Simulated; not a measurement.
`C#[C][Zn][F]` + HBr → `[F][Zn][Br]` + `C#C` at 600 K and 1 bar (ligand exchange at a Zn–C bond).

Computed with an electronic-structure code on PBE0-D4/def2-TZVP structures; ΔE is electronic, products minus reactants. CBS: MP2 limit from def2 TZ/QZ plus the TZ coupled-cluster correction, frozen cores. This one scheme is used for every species. For Br outer-core shells are correlated without core-valence functions, which leaves a few kJ/mol of doubt a bond. Scalar relativity is left out up to krypton.

```tsv
species	CCSD(T)/CBS energy (Eh)	H − E (kJ/mol)	S (J/(mol·K))
`C#[C][Zn][F]`	-1954.85244	95.8	344.9
HBr	-2573.91920	33.5	219.1
`[F][Zn][Br]`	-4451.58211	38.8	323.2
`C#C`	-77.22717	96.2	235.4
```

H − E and S are ideal-gas, rigid-rotor, harmonic terms from PBE0-D4/def2-TZVP. 1 Eh = 2625.50 kJ/mol, R = 8.31446 J/(mol·K).

Question: By hand: ΔE, ΔH, ΔS and ΔG.

Answer: ΔE = (-4451.58211) + (-77.22717) − (-1954.85244) − (-2573.91920) = -0.03764 Eh = -98.8 kJ/mol. Δ(H − E) = 38.8 + 96.2 − 95.8 − 33.5 = 5.7, so ΔH = -93.1 kJ/mol. ΔS = 323.2 + 235.4 − 344.9 − 219.1 = -5.4 J/(mol·K). ΔG = -93.1 − 600 × (-5.4)/1000 = -89.9 kJ/mol.

Question: By hand: the equilibrium constant, and the temperature at which ΔG would vanish if ΔH and ΔS stayed fixed.

Answer: log₁₀ K = −ΔG/(RT ln 10) = 7.8. ΔG = 0 at ΔH/ΔS = 17241 K, far beyond where these terms or the molecules hold.

The number of gas molecules stays the same, so ΔS is small and ΔH decides. A doubt of 5 kJ/mol in ΔE shifts log₁₀ K by 0.4 here. These are equilibria of isolated gas molecules and say nothing of rates. Largest T1 diagnostic: 0.017 (customary marks: 0.02 for closed shells, 0.045 for open ones).

Wall times of runs on species here (2 to 5 atoms): PBE0-D4/def2-TZVP relaxation (4 runs), 2.4 to 18 s each; PBE0-D4/def2-TZVP vibrational analysis (4 runs), 3.5 to 67 s each. They ran on 2 to 4 threads of AMD EPYC 7R13 or Arm Neoverse V1 (where recorded). Some hosts were shared, and the program was a development build.
